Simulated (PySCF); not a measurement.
Isomers of C5H5NO2, one GFN2-xTB conformer each. Single-point energies are computed at PBE0/pcSseg-1 (PySCF, gas phase, no added dispersion term), electronic only.

Question: Rank them by PBE0/pcSseg-1 energy, lowest first (kJ/mol).
A. `[O-:1][n+:2]1[cH:3][cH:4][c:5]([OH:6])[cH:7][cH:8]1` with C4–C5–O6–H 180°
B. `[N:1]#[C:2][CH2:3]/[CH:4]=[CH:5]\[C:6](=[O:7])[OH:8]` with C2–C3–C4–C5 123°, C4–C5–C6–O7 3°, C5–C6–O8–H 180°

Answer: B (0.0), A (125.3).

As drawn, the higher has an N–O linkage, which the lower lacks. GFN2-xTB itself gives, in the same order: 2.3, 0.0. GFN2-xTB puts [O-][n+]1ccc(O)cc1 lowest instead.

Which frontier levels, dipoles and rotational constants go with these structures?

```csv
SMILES,"HOMO (eV, PBE0/pcSseg-1)",LUMO (eV),dipole (D),"A, B, C (MHz)"
N#CC/C=C\C(=O)O,-8.48,-2.00,4.30,"5522, 1009, 936.4"
[O-][n+]1ccc(O)cc1,-5.89,-0.99,4.62,"5953, 1565, 1239"
```

Time and hardware: of two timed runs behind this (PBE0/pcSseg-1 NMR shielding; inputs of 13 atoms), the shorter took 37 s of wall time and the longer 47 s, on one thread of Arm Neoverse N1. The hosts were shared with other jobs.
